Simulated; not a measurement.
# One elementary step

Start structure (C$_{2}$H$_{6}$F$_{3}$SiZn, doublet), relaxed at PBE0-D4/def2-TZVP:

H1  (0.802, 1.132, -0.032)
C2  (0.244, 0.206, 0.128)
Zn3  (-0.962, -0.121, -1.369)
C4  (-2.161, -0.443, -2.861)
Si5  (2.135, 0.517, 2.717)
F6  (2.535, -0.982, 2.388)
F7  (0.764, 0.479, 3.513)
F8  (3.230, 1.069, 3.725)
H9  (0.951, -0.623, 0.222)
H10  (-0.330, 0.292, 1.055)
H11  (-3.205, -0.387, -2.544)
H12  (-2.009, 0.295, -3.652)
H13  (-1.993, -1.435, -3.290)
(Å)

The step: C₂H₆Zn ([CH3][Zn][CH3]) + SiF₃ ([F][Si]([F])[F]) → SiHF₃ ([F][SiH]([F])[F]) + C₂H₅Zn ([CH2][Zn][CH3]); bonds formed: H1–Si5; bonds broken: H1–C2. Basis: def2-TZVPP and def2-QZVPP; cores frozen in the correlated methods; orbitals are unrestricted. The 3s and 3p shells of Cu and Zn are frozen; filled d shells are correlated. Extrapolation: Hartree–Fock as exp(−7.88 √X), correlation as X^−2.97. Energies below are by CCSD(T) at an estimated basis limit (MP2 extrapolated from triple and quadruple zeta, plus CCSD(T) − MP2 in triple zeta).

**Question.** What are the electronic barrier and the energy of the step, from the start structure to the end structure? (An estimate is asked for; the value comes from the calculation.)

**Answer.** By the calculation: Barrier 14.84 kcal/mol; step energy 0.40 kcal/mol (uphill); reverse barrier, their difference, 14.43 kcal/mol. Barrier and step energy count from the start structure, the reverse barrier from the end structure.

The saddle point: One imaginary mode of 1152i cm⁻¹.
| pair | start (Å) | saddle (Å) | end (Å) |
| --- | --- | --- | --- |
| H1–Si5 | 3.12 | 1.64 | 1.46 |
| H1–C2 | 1.09 | 1.47 | 2.97 |

Zero-point energy (harmonic, PBE0-D4): ZPE is 49.86 kcal/mol at the start and 46.10 kcal/mol at the saddle, so the barrier goes from 14.84 to 11.08 kcal/mol.

T1 diagnostic: at most 0.015. ⟨S²⟩ of the unrestricted Hartree–Fock references: 0.75 to 0.78 (a pure state has 0.75).

Radical steps of this kind take place in plasma deposition and etching.

Labels in which every atom is bracketed show which atoms are joined, not bond orders.

For scale, one of the runs: CCSD(T)/def2-TZVPP, 345 basis functions, launched by `dft run in.yaml --threads 4 --pin off --events-out ev --progress --plain --max-ram 66560MiB --backend cuda --devices 0, --max-vram 37GiB`. Hardware: 4 CPU threads of an AMD EPYC 7R13 and a share of one NVIDIA H100, shared host. Wall time 56 s; peak host memory 0.93 GiB.
